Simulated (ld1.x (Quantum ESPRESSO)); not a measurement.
**thulium: ultrasoft pseudisation with PBE, scalar-relativistic reference atom.**

```
Element                 : Tm (Z = 69)
Generator               : ld1.x (Quantum ESPRESSO) 7.5
Type                    : ultrasoft
Functional              : PBE
Relativity              : scalar-relativistic
Frozen core             : [Xe]
Valence charge          : 15
Reference configuration : 4f13 5d0 6s2 6p0
Partial waves           : 6s (bound): rcut 3.20, rcutus 3.75 bohr; 6s channel at 1.15 Ry: rcut 3.20, rcutus 3.75 bohr; 6p (bound, empty): rcut 4.25, rcutus 4.65 bohr; 6p channel at 4.5 Ry: rcut 4.25, rcutus 4.65 bohr; 5d (bound, empty): rcut 3.20, rcutus 3.40 bohr; 5d channel at 1.25 Ry: rcut 3.20, rcutus 3.40 bohr; 4f (bound): rcut 0.80, rcutus 1.00 bohr; 4f channel at 3.75 Ry: rcut 0.80, rcutus 1.00 bohr
Local potential         : all-electron potential smoothed inside 1.60 bohr (lloc = -1)
Core correction         : none
Augmentation charge     : PSQ, inside the norm-conserving radii
```

All-electron outer shells of the reference configuration (PBE, scalar-relativistic, ld1.x):

```csv
shell,level (eV),outermost node (bohr),outermost maximum (bohr)
5s,-53.37,0.59,1.10
5p,-26.90,0.63,1.26
6s,-3.87,1.49,3.33
4f,-3.09,–,0.50
6p,-1.12,1.84,4.67
5d,-0.79,0.72,2.12
```

Does this generation succeed?

No. ld1.x (Quantum ESPRESSO) 7.5 stopped with "chargeps: negative rho": the pseudo-density turned negative during the self-consistent test, most likely because a state had been found with a wrong node count and its wave set to zero before. Before that it printed "Warning: n=1, l=0 expected 0 nodes, found 1".

The run behind this lasted 0.71 s of wall time on one thread (processor not recorded).
